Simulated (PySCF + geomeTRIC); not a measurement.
Species: [Cd(N(CH3)2)2] (charge 0, multiplicity 1).

Q: Give a relaxed geometry from TPSS-D3(BJ)/def2-SVP in PySCF + geomeTRIC.

A: Several could match; the one computed here: the end point of this relaxation, one of several conformers.
Cartesian coordinates (Å) in one orientation:
```xyz
19

Cd     0.085    -0.107    -0.074
N     -1.325    -1.341     0.663
C     -1.295    -1.766     2.052
C     -2.019    -2.287    -0.193
H     -2.330    -1.894     2.443
H     -0.772    -2.739     2.215
H     -0.797    -1.011     2.686
H     -1.551    -3.300    -0.218
H     -3.067    -2.430     0.155
H     -2.067    -1.917    -1.233
N      1.405     1.307    -0.638
C      0.951     2.605    -1.106
C      2.711     0.951    -1.163
H      1.673     3.400    -0.809
H      0.844     2.672    -2.215
H     -0.025     2.867    -0.660
H      2.745     0.878    -2.277
H      3.468     1.714    -0.873
H      3.051    -0.018    -0.755
```
